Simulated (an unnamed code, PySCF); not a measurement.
Dimer: H2 (SMILES [H][H]) (first 2 atoms) with C3H6O (SMILES CC(C)=O); geometry from B3LYP-D3(BJ)/def2-TZVP.
(charge 0, multiplicity 1):
```xyz
12

H     -0.34820    -0.23172    -0.37030
H     -0.25523    -0.43205     0.34241
C      0.47785    -0.27660     5.14180
C      0.28825     0.02247     3.67150
C      0.35029     1.47823     3.26713
O      0.09688    -0.85735     2.86396
H      1.46926     0.05266     5.46381
H     -0.24951     0.27831     5.73944
H      0.36991    -1.34316     5.32350
H      0.25221     1.57435     2.18874
H     -0.45184     2.03452     3.75927
H      1.29207     1.92417     3.59618
```

Interaction energies are E(AB) − E(A) − E(B) at the monomers' geometry in the complex; basis-set methods are counterpoise corrected.

Cores are frozen in the correlated methods. CBS(a, b) extrapolates the correlation energy as X⁻³ and adds the Hartree–Fock energy of set b.

The values were computed with the unnamed code (Gaussian basis) for Hartree–Fock, density functionals and correlated methods; PySCF for the dispersion terms. Values without a source in brackets are computed.

PBE/def2-TZVPPD gives -30.2 meV for the interaction energy.

Problem. Where do these levels fall relative to PBE: PBE-D3(BJ)/def2-TZVPPD, r2SCAN/def2-TZVPPD, PBE0/def2-TZVPPD, wB97M-V/def2-TZVPPD, B2PLYP/def2-TZVPPD, MP2/CBS(aug-cc-pVDZ, aug-cc-pVTZ), MP2/CBS(aug-cc-pVDZ, aug-cc-pVTZ) + ΔCCSD(T)/aug-cc-pVDZ.

Solution. PBE-D3(BJ)/def2-TZVPPD -16.4; r2SCAN/def2-TZVPPD 8.2; PBE0/def2-TZVPPD 2.3; wB97M-V/def2-TZVPPD -3.3; B2PLYP/def2-TZVPPD 9.4; MP2/CBS(aug-cc-pVDZ, aug-cc-pVTZ) -3.8; MP2/CBS(aug-cc-pVDZ, aug-cc-pVTZ) + ΔCCSD(T)/aug-cc-pVDZ -5.0 meV. 3 of 7 lie above PBE; the widest gap is to PBE-D3(BJ)/def2-TZVPPD.

The unnamed code is an electronic-structure program.
